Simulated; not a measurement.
The numbers below are computed, except where a source is named.
Si4+, configuration [Ne]. Level of theory: scalar-relativistic Kohn-Sham, HCTH/407, spin-polarised, spherical densities, finite nucleus; Fermi nuclear charge, rms radius 3.1224 fm (a radial shooting solver on a logarithmic mesh with Libxc functionals).

Unscreened Slater integrals over Kohn-Sham orbitals (hartree). They are taken over the spin-up orbitals.

| integral | value |
|---|---|
| F0(2p,2p) | 1.7372 |
| F2(2p,2p) | 0.79953 |
| F0(2p,2s) | 1.6611 |
| G1(2p,2s) | 0.99199 |
| F0(2p,1s) | 2.4435 |
| G1(2p,1s) | 0.33301 |
| F0(2s,2s) | 1.6116 |
| F0(2s,1s) | 2.2773 |
| G0(2s,1s) | 0.18381 |
| F0(1s,1s) | 8.4535 |

The run behind this took 0.31 s on one thread (processor not recorded).
